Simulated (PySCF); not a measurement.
Calculation: PySCF with PBE-D3(BJ)/def2-TZVP // PBE-D3(BJ)/def2-SVP. All species are isolated molecules in the gas phase. Delta-SCF ions had no search for a lower state. Excitations are Tamm–Dancoff values on a coarser integration grid. The basis has no diffuse functions, so Rydberg states are missing or too high.

Reference species (SMILES): `[CH3][Ge]1([CH3])[CH]=C[C]2=[C]1C=[CH][Ge]2([CH3])[CH3]` (neutral, multiplicity 1).

```json
{
  "HOMO–LUMO gap": "2.29 eV",
  "vertical ionisation energy (Delta-SCF)": "7.15 eV",
  "brightest of the four lowest singlets (TDA)": "3.39 eV",
  "S1 oscillator strength": "0.211"
}
```

Changed species: `[SiH2]1C=CC2[SiH2]C=CC=21` (E = [SiH2]; the reference has E = [Ge](C)(C)).

### Question
What does the change do to the HOMO–LUMO gap, vertical ionisation energy (Delta-SCF), brightest of the four lowest singlets (TDA) and S1 oscillator strength?

### Answer
the HOMO–LUMO gap falls by 0.07 eV, to 2.22 eV; the vertical ionisation energy (Delta-SCF) rises by 0.65 eV, to 7.80 eV; the brightest of the four lowest singlets (TDA) drops by 0.10 eV, to 3.29 eV; the S1 oscillator strength decreases by 0.023, to 0.188.
